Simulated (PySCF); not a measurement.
C4H10OP2.
Bonds: O1–P2 (double), P2–C3, C3–C4, C4–P5, P5–C6, C6–C7, P2–C7. Hydrogens: H8 on P2; H9, H10 on C3; H11, H12 on C4; H13 on P5; H14, H15 on C6; H16, H17 on C7.

Definitions: NICS(0) = −σiso at the ring centroid; NICS(1) = −σiso and NICS(1)zz = −σzz at ±1 Å along the ring normal z. Level: GIAO PBE0/pcSseg-1 (PySCF, non-relativistic, gas phase) on the GFN2-xTB geometry, one conformer.

Ring bond lengths (Å), with Mayer bond orders in brackets: P2–C3 1.832 (0.91), C3–C4 1.525 (1.02), C4–P5 1.864 (0.96), P5–C6 1.863 (0.96), C6–C7 1.525 (1.02), C7–P2 1.832 (0.91).

Problem. What do the NICS probes read (ppm)?

Solution. 
```csv
ring,type,NICS(0),"NICS(1), two faces","NICS(1)zz, two faces",rms pucker (Å),"centre to ring atoms, mean (Å)"
P2–C3–C4–P5–C6–C7,6-membered ring with 2 P; formal bonds all single,-2.4,-2.9 / -1.5,3.5 / 6.3,0.33,1.64
```

Problem. What do they say, and how far can they be read as aromaticity?

Solution. 
- P2–C3–C4–P5–C6–C7: mean NICS(1)zz 4.9 ppm, deshielded. P2, C3, C4, C6, C7 have four or more neighbours, so the value isn't read as a sign of a π ring current.

Problem. At the second NICS(1) probe listed for ring P2–C3–C4–P5–C6–C7, 1 Å off the ring, how large is the induced field along the normal in 7.05 T applied along it?

Solution. NICSzz × B0 = 6.3 ppm × 7.05 T = 44 μT, along the applied field.

Time: 22 s wall; peak memory 0.88 GiB. Hardware: one thread of an Arm Neoverse V2, shared host. This is the whole shielding run at PBE0/pcSseg-1, SCF included.
